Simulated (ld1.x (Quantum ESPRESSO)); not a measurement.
## U (Z = 92): excitation energies, all-electron against TM

uranium, norm-conserving Troullier–Martins (Kleinman–Bylander form), made with ld1.x (Quantum ESPRESSO) 7.5 (PBE, fully relativistic). Core [Xe] 4f14 5d10 6s2, reference 5f3 6p6 6d1 7s2 7p0. Waves: 6p (bound): rc 1.65 bohr; 6d (bound): rc 2.80 bohr; 5f (bound): rc 1.85 bohr; 7s (bound): rc 3.80 bohr. Local part: the s channel. Core correction: a·sin(br)/r model core, default radius (core density twice the valence density).

Open shells are filled in proportion to 2j + 1 (rel_dist='average').

Energies are relative to the spin-unpolarised reference configuration 5f3 6p6 6d1 7s2 7p0; without spin polarisation the order of configurations can differ from experiment. The frozen-core shift is the all-electron ΔE with the core orbitals held at their reference shape minus the fully relaxed ΔE.

```json
{"valence configuration": "5f3 6p6 6d1 7s0 7p0", "charge": "+2", "ΔE all-electron (eV)": "18.763", "error AE − PS (meV)": "-30", "frozen-core shift (meV)": "+1.0"}
{"valence configuration": "5f3 6p6 6d0 7s0 7p0", "charge": "+3", "ΔE all-electron (eV)": "36.876", "error AE − PS (meV)": "-47", "frozen-core shift (meV)": "+9.3"}
{"valence configuration": "5f3 6p6 6d0 7s2 7p1", "charge": "0", "ΔE all-electron (eV)": "1.522", "error AE − PS (meV)": "-381", "frozen-core shift (meV)": "+1.6"}
{"valence configuration": "5f2 6p6 6d2 7s1 7p0", "charge": "+1", "ΔE all-electron (eV)": "9.122", "error AE − PS (meV)": "-223", "frozen-core shift (meV)": "+98"}
{"valence configuration": "5f4 6p6 6d0 7s1 7p0", "charge": "+1", "ΔE all-electron (eV)": "6.272", "error AE − PS (meV)": "-338", "frozen-core shift (meV)": "+64"}
{"valence configuration": "5f4 6p6 6d1 7s0 7p0", "charge": "+1", "ΔE all-electron (eV)": "8.137", "error AE − PS (meV)": "-455", "frozen-core shift (meV)": "+60"}
```

(1) What are ΔE and the potential's error for 5f3 6p6 6d1 7s1 7p0?

Levels in the configuration 5f3 6p6 6d0 7s0 7p0:

```
   level  all-electron (eV)  pseudo (eV)
5f j=5/2            -26.013      -25.952
5f j=7/2            -25.138      -25.081
6p j=1/2            -52.293      -52.296
6p j=3/2            -43.137      -43.159
```

Answers

(1) ΔE = 6.715 eV all-electron; the error (AE − PS) is -3.9 meV.

Time and hardware: the run behind this took 4.4 s of wall time on one thread (processor not recorded).
